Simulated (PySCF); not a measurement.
**Radial density of U⁹⁰⁺ (uranium, charge +90)**

PBEsol, 1s2, closed-shell 1S. All numbers are calculated (PySCF 2.14, the non-relativistic Hamiltonian (point nucleus), in an uncontracted even-tempered set (15 s from 330 bohr⁻², ratio 2.2; 7 p from 500 bohr⁻², ratio 2.4; 4 d from 1500 bohr⁻², ratio 2.4; 3 f from 2300 bohr⁻², ratio 2.4; 3 g from 3400 bohr⁻², ratio 2.4)).

```tsv
r (bohr)	4πr²ρ (e/bohr)
0.000283	0.4695
0.000476	1.282
0.000800	3.417
0.00135	8.744
0.00226	20.89
0.00381	44.50
0.00640	78.12
0.0108	99.12
0.0181	72.91
0.0305	21.48
0.0513	1.360
0.0862	0.006200
```

A non-relativistic calculation at this Z misses sizeable relativistic shifts.
